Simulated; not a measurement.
Results of a calculation; reference values are marked as such.
All-electron atom: Rn in [Hg] 6p5 7p1 (not the ground configuration).

Code: a radial shooting solver on a logarithmic mesh with Libxc functionals. Model: scalar-relativistic Kohn-Sham, PBEsol, spin-polarised, spherical densities, point nucleus; open shells are filled with parallel spins first (spin-orbit coupling, left out, can overturn this in heavy ions).

Energy parts (eV):
part                       energy
total                  -640833.75
kinetic                 735430.14
electron-nucleus      -1608121.65
Hartree                 243104.44
exchange-correlation    -11246.67

Orbitals (lengths in bohr, moments of r in powers of bohr; <r^-3> diverges for s and p1/2; r(max) is where P^2 peaks):
| orbital | occ. | eigenvalue (eV) | r(max) | <r^-3> |
|---|---|---|---|---|
| 1s up | 1 | -98625.63 | 0.009118 | - |
| 1s down | 1 | -98625.60 | 0.009118 | - |
| 2s up | 1 | -17964.13 | 0.05340 | - |
| 2s down | 1 | -17964.12 | 0.05340 | - |
| 2p up | 3 | -15228.63 | 0.04491 | 35850 |
| 2p down | 3 | -15228.61 | 0.04491 | 35850 |
| 3s up | 1 | -4409.797 | 0.1507 | - |
| 3s down | 1 | -4409.783 | 0.1507 | - |
| 3p up | 3 | -3636.705 | 0.1519 | 8471 |
| 3p down | 3 | -3636.689 | 0.1519 | 8471 |
| 3d up | 5 | -2897.496 | 0.1239 | 994.8 |
| 3d down | 5 | -2897.480 | 0.1239 | 994.8 |
| 4s up | 1 | -1055.231 | 0.3374 | - |
| 4s down | 1 | -1055.207 | 0.3374 | - |
| 4p up | 3 | -802.2136 | 0.3578 | 2142 |
| 4p down | 3 | -802.1880 | 0.3578 | 2142 |
| 4d up | 5 | -524.8105 | 0.3622 | 225.4 |
| 4d down | 5 | -524.7820 | 0.3622 | 225.4 |
| 4f up | 7 | -222.3870 | 0.3206 | 47.99 |
| 4f down | 7 | -222.3557 | 0.3206 | 47.99 |
| 5s up | 1 | -207.3175 | 0.7192 | - |
| 5s down | 1 | -207.2517 | 0.7193 | - |
| 5p up | 3 | -133.3979 | 0.8005 | 447.4 |
| 5p down | 3 | -133.3320 | 0.8006 | 447.5 |
| 5d up | 5 | -51.9101 | 0.9352 | 34.53 |
| 5d down | 5 | -51.7779 | 0.9349 | 34.65 |
| 6s up | 1 | -27.3863 | 1.640 | - |
| 6s down | 1 | -26.8012 | 1.635 | - |
| 6p up | 3 | -12.5774 | 2.025 | 53.14 |
| 6p down | 2 | -11.9120 | 2.021 | 53.17 |
| 6d up | 0 | -1.0937 | 3.844 | 0.7261 |
| 7s up | 0 | -2.8859 | 4.597 | - |
| 7p up | 1 | -1.3666 | 7.247 | 2.700 |

The highest occupied level is 7p up at -1.367 eV. The configuration is held as typed, so some empty levels lie below it. Spin moment in Bohr magnetons: 2. The density falls to 0.001 e/bohr^3 at r = 4.39 bohr.

Cost: the calculation behind this needed 0.42 s on one thread (processor not recorded).
